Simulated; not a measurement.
The lawrencium ion Lr+, 102 electrons, occupied as [Rn] 5f14 7s1.5 6f0.5 (fractional occupations, a model configuration). All-electron calculation, Dirac Kohn-Sham, SOGGA, spin-unpolarised, spherical densities, point nucleus; open shells fill j = l - 1/2 first. Program: a radial shooting solver on a logarithmic mesh with Libxc functionals.

Spin-orbit splittings of the eigenvalues, e(l+1/2) - e(l-1/2), with zeta = 2 splitting/(2l+1) and mean radii in bohr:

2p: occ. 6; splitting (eV) 6843; zeta (eV) 4562; <r> j=l-1/2 0.03731; <r> j=l+1/2 0.04919
3p: occ. 6; splitting (eV) 1623; zeta (eV) 1082; <r> j=l-1/2 0.1149; <r> j=l+1/2 0.1361
3d: occ. 10; splitting (eV) 303.4; zeta (eV) 121.3; <r> j=l-1/2 0.1165; <r> j=l+1/2 0.1225
4p: occ. 6; splitting (eV) 446.5; zeta (eV) 297.7; <r> j=l-1/2 0.2620; <r> j=l+1/2 0.3019
4d: occ. 10; splitting (eV) 77.56; zeta (eV) 31.03; <r> j=l-1/2 0.2948; <r> j=l+1/2 0.3060
4f: occ. 14; splitting (eV) 21.92; zeta (eV) 6.264; <r> j=l-1/2 0.2873; <r> j=l+1/2 0.2926
5p: occ. 6; splitting (eV) 118.8; zeta (eV) 79.22; <r> j=l-1/2 0.5497; <r> j=l+1/2 0.6331
5d: occ. 10; splitting (eV) 17.33; zeta (eV) 6.931; <r> j=l-1/2 0.6869; <r> j=l+1/2 0.7149
5f: occ. 14; splitting (eV) 2.656; zeta (eV) 0.7589; <r> j=l-1/2 0.9746; <r> j=l+1/2 1.009
6p: occ. 6; splitting (eV) 18.60; zeta (eV) 12.40; <r> j=l-1/2 1.299; <r> j=l+1/2 1.578
6d: occ. 0; splitting (eV) 0.9809; zeta (eV) 0.3923; <r> j=l-1/2 2.435; <r> j=l+1/2 2.601
6f: occ. 0.5; splitting (eV) 0.002466; zeta (eV) 0.0007046; <r> j=l-1/2 10.08; <r> j=l+1/2 10.10
7p: occ. 0; splitting (eV) 1.803; zeta (eV) 1.202; <r> j=l-1/2 3.766; <r> j=l+1/2 4.504

Timing: the calculation behind this took 0.4 s on one thread (processor not recorded).
